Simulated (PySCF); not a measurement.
CH₄F₂GeO, SMILES [CH3][Ge]([OH])([F])[F].

Coordinates come from a r2SCAN-D4/def2-SVP optimisation. This is a generated structure with no PubChem entry under its InChIKey; it may be hypothetical. Other conformers were not sampled.

Two levels are set side by side: PBE/def2-TZVP (PySCF) and HF/def2-TZVP (PySCF). Same geometry, gas phase. Differences are taken from unrounded values.

```tsv
quantity	HF
orbital gap (eV)	16.85
highest occupied level (eV)	-13.75
lowest empty level (eV)	3.10
dipole moment (D)	2.05
mean polarisability (bohr³)	36.6
```

### Question
What does PBE give, and how far is it from HF? (The exact figures need the calculation; the answer reports its results.)

### Answer

```csv
quantity,PBE,PBE minus HF
orbital gap (eV),6.88,-9.97
highest occupied level (eV),-7.89,5.86
lowest empty level (eV),-1.00,-4.11
dipole moment (D),1.91,-0.14
mean polarisability (bohr³),42.9,6.4
```

PBE's occupied levels lie high since its potential decays too fast outside the molecule; exact exchange lowers them and widens the gap. Loosely held outer electrons make PBE densities more polarisable. Differences between two approximate levels are no errors against the true value.

Rough cost on one machine, each run with all the roots and properties that it gave: HF against PBE about 1/3.
